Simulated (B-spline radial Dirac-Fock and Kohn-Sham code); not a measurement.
Method: Dirac-Fock (average of configuration) total-energy differences with a finite nucleus, the Breit interaction including its frequency dependence, and self-energy and vacuum-polarisation corrections. Computed with a radial atomic solver. Correlation energy is missing from these numbers.

Question: Identify the element and charge state from the binding energies below (tabulated ground configuration; the least bound level is included).

```csv
level,binding energy (eV)
1s,149011.9
2s,31874.5
2p1/2,30920.0
3p3/2,8896.6
3d3/2,8260.0
4p3/2,4306.4
4d,3967.2
```

Answer: Md⁶⁰⁺: Z = 101 with 41 electrons, [Kr] 4d5. The hydrogen-like estimate √(E/Ry) = 104.7 for the K level lies 3.7 above Z (screening lowers it, relativity raises it); the outermost level, at 3967.2 eV, fixes the charge.

Question: An atom or ion in its tabulated ground configuration has these computed binding energies (the last is its least bound level). Which is it?

```
level  binding energy (eV)
   1s              15376.1
   2s               2242.8
2p3/2               1977.7
3p1/2                416.1
3p3/2                406.7
3d3/2                276.8
3d5/2                275.3
```

Answer: Rb⁹⁺: Z = 37 with 28 electrons, [Ar] 3d10. The hydrogen-like estimate √(E/Ry) = 33.6 for the K level lies 3.4 below Z; the outermost level, at 275.3 eV, fixes the charge.
